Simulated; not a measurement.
`CO[SiH](Cl)[GeH3]` + `[NH2][Al]([F])[Br]` → `C[NH][Al]([F])[Br]` + `O[SiH](Cl)[GeH3]`  (substitution at a C–O bond)

Calculated with an electronic-structure code (gas phase, PBE0-D4/def2-TZVP geometries, no zero-point term in ΔE). CCSD(T)/CBS is the MP2 limit (def2-TZVPP, def2-QZVPP) plus CCSD(T) − MP2 in def2-TZVPP, frozen cores. DFT in def2-TZVPP. For Br, Ge outer-core shells are correlated without core-valence functions, which leaves a few kJ/mol of doubt a bond. Scalar relativity is left out up to krypton. Each species was taken in one conformer, which may not be the lowest.

`CO[SiH](Cl)[GeH3]`:

Z-matrix (Å, degrees):
```
C
O 1 1.412
H 1 1.096 2 111.5
H 1 1.095 2 111.4 3 -121.7
H 1 1.091 2 107.9 3 119.2
Si 2 1.636 1 123.3 3 51.4
Ge 6 2.381 2 112.3 1 76.6
Cl 6 2.049 2 106.4 1 -164.6
H 6 1.489 2 109.6 1 -48.3
H 7 1.537 6 110.3 2 -176.6
H 7 1.536 6 110.4 2 62.7
H 7 1.540 6 110.3 2 -57.2
```

`[NH2][Al]([F])[Br]`:

Z-matrix (Å, degrees):
```
N
Al 1 1.746
H 1 1.007 2 124.6
H 1 1.006 2 124.3 3 180.0
F 2 1.642 1 119.7 3 0.0
Br 2 2.237 1 121.2 3 180.0
```

`C[NH][Al]([F])[Br]`:

Z-matrix (Å, degrees):
```
C
N 1 1.450
H 1 1.096 2 112.0
H 1 1.095 2 112.0 3 -121.5
H 1 1.092 2 109.9 3 119.3
Al 2 1.748 1 128.1 3 -119.2
H 2 1.009 1 112.7 3 60.8
Br 6 2.238 2 121.1 1 -180.0
F 6 1.643 2 119.5 1 0.0
```

`O[SiH](Cl)[GeH3]`:

Z-matrix (Å, degrees):
```
Si
Cl 1 2.065
Ge 1 2.381 2 106.7
O 1 1.638 2 110.6 3 123.0
H 1 1.479 2 107.5 3 -122.6
H 3 1.539 1 109.3 2 64.7
H 3 1.536 1 110.5 2 -55.0
H 3 1.538 1 110.8 2 -175.8
H 4 0.959 1 118.3 2 -62.3
```

```tsv
species	B2PLYP energy (Eh)
`CO[SiH](Cl)[GeH3]`	-2943.68130
`[NH2][Al]([F])[Br]`	-2972.06744
`C[NH][Al]([F])[Br]`	-3011.34092
`O[SiH](Cl)[GeH3]`	-2904.41415
```

Task: Work out ΔE.

Result: ΔE = (-3011.34092) + (-2904.41415) − (-2943.68130) − (-2972.06744) = -0.00633 Eh = -16.6 kJ/mol. CCSD(T)/CBS gives -17.1 kJ/mol.

Largest T1 diagnostic among the species: 0.012.

In def2-TZVPP, CCSD(T) changes the Hartree–Fock value by −5.9 kJ/mol (the triples alone add −0.4 kJ/mol) and MP2 changes it by −8.1 kJ/mol.

Wall times of runs on species here (6 to 12 atoms): PBE0-D4/def2-TZVPP single point (4 runs), 2.7 to 13 s each on 2 to 4 threads; MP2/def2-QZVPP single point (4 runs), 4.4 to 21 s each on 2 to 4 threads, plus one NVIDIA H100 GPU for one of the runs; CCSD(T)/def2-TZVPP single point (4 runs), 6.5 s to 2.4 min each on 2 to 4 threads, plus one NVIDIA H100 GPU for one of the runs; PBE0-D4/def2-TZVP vibrational analysis (2 runs), 84 s to 3 min each on 2 to 4 threads. They ran on Arm Neoverse V1 or virtual AMD Turin (where recorded). Some hosts and some GPUs were shared with other jobs. The program was a development build.
